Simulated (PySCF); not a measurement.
These are PySCF with M06-2X/def2-TZVP // B3LYP-D3(BJ)/def2-TZVP values and carry that method's errors. Gas-phase values, no solvent. One relaxed conformer stands for a flexible species; it need not be the lowest. Excitations are Tamm–Dancoff values on a coarser integration grid. The basis has no diffuse functions, so Rydberg states are missing or too high.

Reference species (SMILES): `BCBO` (neutral, multiplicity 1).

```yaml
HOMO–LUMO gap: 9.34 eV
T1 excitation (TDA): 5.19 eV
```

Changed species: `BOCB`.

Q: What does the change do to the HOMO–LUMO gap and T1 excitation (TDA)?

A: the HOMO–LUMO gap falls by 0.14 eV, to 9.20 eV; the T1 excitation (TDA) increases by 0.03 eV, to 5.22 eV.
